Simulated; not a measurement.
The numbers below are computed, except where a source is named.
Species: La III. Configuration: [Xe] 5d1 (the NIST ground configuration). Level of theory: Dirac Kohn-Sham, BLYP, spin-unpolarised, spherical densities, finite nucleus; open shells fill j = l - 1/2 first; Fermi nuclear charge, rms radius 4.855 fm (a radial shooting solver on a logarithmic mesh with Libxc functionals).

Normalised radial functions P(r) = r R(r) (large component), r in bohr:

| r | 4d3/2 | 5p1/2 |
|---|---|---|
| 0.001817 | 0.0000 | 0.0038 |
| 0.002115 | 0.0001 | 0.0047 |
| 0.002443 | 0.0001 | 0.0056 |
| 0.002821 | 0.0001 | 0.0069 |
| 0.003284 | 0.0002 | 0.0085 |
| 0.003793 | 0.0003 | 0.0104 |
| 0.00438 | 0.0004 | 0.0128 |
| 0.005058 | 0.0005 | 0.0157 |
| 0.005889 | 0.0008 | 0.0196 |
| 0.006801 | 0.0012 | 0.0241 |
| 0.007854 | 0.0017 | 0.0297 |
| 0.009143 | 0.0025 | 0.0370 |
| 0.01056 | 0.0037 | 0.0454 |
| 0.01219 | 0.0054 | 0.0555 |
| 0.01408 | 0.0078 | 0.0676 |
| 0.0164 | 0.0116 | 0.0825 |
| 0.01894 | 0.0167 | 0.0988 |
| 0.02187 | 0.0239 | 0.1171 |
| 0.02546 | 0.0347 | 0.1380 |
| 0.0294 | 0.0490 | 0.1584 |
| 0.03395 | 0.0685 | 0.1781 |
| 0.03921 | 0.0948 | 0.1952 |
| 0.04565 | 0.1317 | 0.2072 |
| 0.05272 | 0.1771 | 0.2095 |
| 0.06089 | 0.2340 | 0.1992 |
| 0.07088 | 0.3070 | 0.1708 |
| 0.08186 | 0.3873 | 0.1243 |
| 0.09454 | 0.4752 | 0.0585 |
| 0.1092 | 0.5639 | -0.0240 |
| 0.1271 | 0.6473 | -0.1208 |
| 0.1468 | 0.7016 | -0.2090 |
| 0.1695 | 0.7148 | -0.2770 |
| 0.1974 | 0.6648 | -0.3067 |
| 0.2279 | 0.5421 | -0.2789 |
| 0.2632 | 0.3401 | -0.1897 |
| 0.304 | 0.0655 | -0.0453 |
| 0.3539 | -0.2787 | 0.1415 |
| 0.4087 | -0.6177 | 0.3121 |
| 0.472 | -0.9229 | 0.4317 |
| 0.5495 | -1.1587 | 0.4592 |
| 0.6346 | -1.2650 | 0.3691 |
| 0.7329 | -1.2471 | 0.1725 |
| 0.8464 | -1.1213 | -0.0966 |
| 0.9854 | -0.9106 | -0.4017 |
| 1.138 | -0.6827 | -0.6526 |
| 1.314 | -0.4673 | -0.8215 |
| 1.53 | -0.2819 | -0.8857 |
| 1.767 | -0.1564 | -0.8405 |
| 2.041 | -0.0771 | -0.7171 |
| 2.357 | -0.0333 | -0.5530 |
| 2.744 | -0.0117 | -0.3764 |
| 3.169 | -0.0036 | -0.2342 |
| 3.659 | -0.0009 | -0.1297 |
| 4.26 | -0.0002 | -0.0602 |
| 4.92 | 0.0000 | -0.0249 |
| 5.682 | 0.0000 | -0.0087 |
| 6.562 | 0.0000 | -0.0025 |
| 7.639 | 0.0000 | -0.0005 |
| 8.822 | 0.0000 | -0.0001 |

4d3/2: eigenvalue -117.94 eV, 1 radial node at r = 0.313 bohr, <r> = 0.762 bohr, 90 % of the charge inside 1.15 bohr. 5p1/2: eigenvalue -36.436 eV, 3 radial nodes at r = 0.105, 0.316, 0.806 bohr, <r> = 1.74 bohr, 90 % of the charge inside 2.53 bohr.

Cost: the run behind this took 0.13 s of wall time on one thread (processor not recorded).
